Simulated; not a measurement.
Problem. Name a neutral molecule of C, Se, Si and H with HOMO–LUMO gap (ωB97M-V/def2-TZVPP) between 8.85 and 9.15 eV and LUMO energy (ωB97M-V/def2-TZVPP) between 0.50 and 0.80 eV (PBE0-D4/def2-TZVP geometry).

Solution. `C=C1[Se][SiH]1[SiH3]` (9.02 eV, 0.60 eV). Other molecules can fit too; these were computed, each in one conformer that needn't be the lowest.

Wall-clock time of a run on this molecule: PBE0-D4/def2-TZVP relaxation, 60 s. It ran on 4 threads of Arm Neoverse V2. Shared host; development build.
